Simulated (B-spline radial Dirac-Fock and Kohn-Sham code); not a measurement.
Ionisation of each subshell: Es⁸⁺

System: the Es⁸⁺ ion, [Rn] 5f5; nuclear rms radius 5.8505 fm (A = 252).

Input file task.json (cfg lists n, l and occupation; rrms is the nuclear radius in fm):

```json
{"items": [{
  "Z": 99,
  "q": 8,
  "cfg": [[1, 0, 2], [2, 0, 2], [2, 1, 6], [3, 0, 2], [3, 1, 6], [3, 2, 10], [4, 0, 2], [4, 1, 6], [4, 2, 10], [4, 3, 14], [5, 0, 2], [5, 1, 6], [5, 2, 10], [5, 3, 5], [6, 0, 2], [6, 1, 6]],
  "A": 252,
  "rrms": 5.8505,
  "do": ["binding"]
}]}
```

Launch: `python xray_run.py task.json out`

Model: relaxed Dirac-Fock hole states (ΔSCF) with Breit and QED corrections and a finite nucleus. Program: a radial finite-basis atomic code. The model has no electron correlation. Energies are counted from the vacuum level.

All terms are in eV, carry their sign (relaxation lowers the binding energy) and add up to the binding energy; ⟨r⟩ is the mean radius of the orbital in the initial state.

```
  subshell  −ε (Koopmans)  relaxation    Gaunt  retardation  self-energy  vacuum polarisation  binding energy  ⟨r⟩ (bohr)
    K (1s)       139602.2     -108.84  -689.67        67.25      -463.33               129.65        138537.2       0.012
   L1 (2s)        27141.7      -63.65   -87.42         7.01       -79.85                21.85         26939.7       0.050
L2 (2p1/2)        26221.4      -70.13  -146.28        12.99       -10.14                 3.37         26011.2       0.040
L3 (2p3/2)        20667.5      -62.34   -88.71        22.06        -7.43                -0.62         20530.4       0.052
   M1 (3s)         7203.7      -35.00   -17.89         1.49       -18.76                 5.18          7138.7       0.131
M2 (3p1/2)         6782.9      -36.83   -29.63         2.09        -2.88                 0.89          6716.6       0.123
M3 (3p3/2)         5467.0      -32.57   -17.42         4.57        -2.02                -0.20          5419.3       0.143
M4 (3d3/2)         4816.2      -36.60   -13.11         1.32         1.13                -0.22          4768.7       0.123
M5 (3d5/2)         4563.3      -35.25    -9.25         1.44         0.50                -0.21          4520.5       0.129
   N1 (4s)         2060.6      -15.38    -4.28         0.36        -5.12                 1.43          2037.6       0.284
N2 (4p1/2)         1865.2      -15.65    -7.19         0.47        -0.68                 0.23          1842.4       0.281
N3 (4p3/2)         1505.1      -13.48    -3.78         1.13        -0.46                -0.07          1488.5       0.318
N4 (4d3/2)         1197.3      -13.93    -2.26         0.18         0.36                -0.07          1181.5       0.312
N5 (4d5/2)         1132.6      -13.32    -1.32         0.22         0.20                -0.07          1118.3       0.323
N6 (4f5/2)          726.8      -14.49    -0.03        -0.12         0.34                -0.06           712.4       0.307
N7 (4f7/2)          709.2      -14.16     0.41        -0.11         0.27                -0.06           695.5       0.312
   O1 (5s)          591.3       -5.33    -0.99         0.07        -1.35                 0.38           584.1       0.579
O2 (5p1/2)          508.3       -5.11    -1.65         0.09        -0.13                 0.05           501.6       0.597
O3 (5p3/2)          415.2       -4.12    -0.77         0.26        -0.08                -0.03           410.5       0.671
O4 (5d3/2)          289.4       -3.61    -0.30         0.01         0.12                -0.02           285.5       0.730
O5 (5d5/2)          274.8       -3.35    -0.10         0.03         0.08                -0.02               ?       0.754
 O6,7 (5f)          136.9       -2.11     0.19        -0.04         0.07                -0.01           135.0       0.944
   P1 (6s)          186.4       -0.84    -0.22         0.01        -0.33                 0.09           185.1       1.191
P2 (6p1/2)          155.3       -0.78    -0.35         0.01        -0.03                 0.01           154.1       1.269
P3 (6p3/2)          133.6       -0.53    -0.15         0.06        -0.01                -0.01           132.9       1.427
```

Q: Which binding energy belongs in the row of O5 (5d5/2)?

A: 271.5 eV, the sum of the terms in that row (to rounding).

For the deepest level, K (1s), the Breit terms make up -0.449 % of the binding energy, QED -0.241 % and orbital relaxation -0.079 %.

Spin-orbit splittings: 2p 5480.8 eV, 3p 1297.2 eV, 3d 248.2 eV, 4p 353.9 eV, 4d 63.20 eV, 4f 16.89 eV, 5p 91.06 eV, 5d 14.07 eV.

Going to the tabulated ground configuration of the next ion removes an electron from O6,7 (5f), computed at 135.0 eV. NIST lists 137 ± 2.2 eV as the ionisation energy of this species (theoretical), +1.99 eV from the computed value, within the stated uncertainty.
